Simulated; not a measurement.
Gas-phase electronic energies from the program, PBE0-D4/def2-TZVP geometries. CBS: MP2 limit from def2 TZ/QZ plus the TZ coupled-cluster correction, frozen cores. Functionals use def2-TZVPP. One conformer a species, not always the lowest.

Consider the redistribution: `B[SiH2]N[SiH2]F` + `CB([SiH3])S` → `BB([SiH3])S` + `C[SiH2]N[SiH2]F`.

| level | ΔE (eV) |
| --- | --- |
| PBE-D4 | -0.31 |
| MP2/CBS(def2) | -0.36 |

Q: What does CCSD(T)/CBS give? (Best estimate.)

A: Computed: -0.34 eV. The listed levels differ from it by 0.03, -0.02 eV.

Largest T1 diagnostic among the species: 0.016.

In def2-TZVPP, CCSD(T) changes the Hartree–Fock value by +0.19 eV (the triples alone add +0.03 eV) and MP2 changes it by +0.18 eV. The D4 term adds +0.05 eV with B3LYP and +0.03 eV with PBE0; it sums over pairs of atoms, weighted by their polarisabilities, and B3LYP, whose exchange is more repulsive, gets the larger term.

B3LYP here is the variant with VWN-RPA as its local correlation; programs differ in this.

CCSD(T)/CBS has its own doubt, a few kJ/mol and more with outer-core shells, so smaller differences from it don't rank the levels.

Wall times of runs on species here (10 to 13 atoms): PBE-D4/def2-TZVPP single point (4 runs), 3 to 4 s each; CCSD(T)/def2-TZVPP single point (4 runs), 96 s to 5.2 min each. They ran on 2 to 4 threads of AMD EPYC 7R32 or Arm Neoverse V1. The hosts were shared with other jobs. The program was a development build.
